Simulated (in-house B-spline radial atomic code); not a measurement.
# PBE excitations of neutral nobelium

Method: PBE. Computed with a B-spline radial code for spherical atoms: linear response of the closed shell [Rn] 5f14 7s2 with the functional's adiabatic kernel; scalar-relativistic (spin-free one-electron X2C), finite nucleus, no spin-orbit coupling, no double excitations, S, P, D and F terms only; shells from n = 5 respond. Only terms of natural parity with L up to 3 were computed.

Spin-orbit coupling is strong here, so these LS terms don't match observed levels.

Command:
```bash
python run_td.py task.json out
```
Settings (radii: box in bohr, nucleus in fm):
```
Z                        102
electrons                102
configuration            [Rn] 5f14 7s2
hamiltonian              x2c
method                   pbe,pbe
box_radius               75
rms_radius               5.89892
intervals                76
```

Cost of the run: 4.8 s on 1 thread of Arm Neoverse N1 (shared host).

The lowest states, in the order of their Tamm-Dancoff energies; the method's threshold (minus the highest occupied level) is 4.095 eV. Labels give the largest channel, * marks a mixed state, and oscillator strengths are full-response dipole values. Semilocal kernels can invert the small singlet-triplet splittings of Rydberg terms. Energies in eV:

```json
{"state": "7s → 7p 3P", "full response": "2.748", "Tamm-Dancoff": "2.804", "oscillator strength": "-"}
{"state": "7s → 6d 3D", "full response": "?", "Tamm-Dancoff": "?", "oscillator strength": "-"}
{"state": "7s → 7p 1P", "full response": "3.558", "Tamm-Dancoff": "3.612", "oscillator strength": "1.5"}
{"state": "7s → 8s 3S", "full response": "?", "Tamm-Dancoff": "?", "oscillator strength": "-"}
{"state": "7s → 6d 1D", "full response": "3.924", "Tamm-Dancoff": "3.943", "oscillator strength": "-"}
```

Q: Where does 7s → 8s 3S lie?

A: At 3.905 eV in full response, 3.908 eV in Tamm-Dancoff.

Q: Where does 7s → 6d 3D lie?

A: At 3.150 eV in full response, 3.230 eV in Tamm-Dancoff.

Q: How large is the singlet-triplet splitting of 7s → 7p (P terms) in Tamm-Dancoff?

A: 0.808 eV, from the unrounded values.

Q: What polarisabilities and dispersion coefficient does the method give?

A: Dipole 114.3 bohr³, quadrupole 2269 bohr⁵, C6 1568 hartree·bohr⁶ for two such species. Recommended dipole value: 110 ± 6 bohr³ (Schwerdtfeger and Nagle, table of static dipole polarizabilities (2023 update)), which includes relativity and correlation.
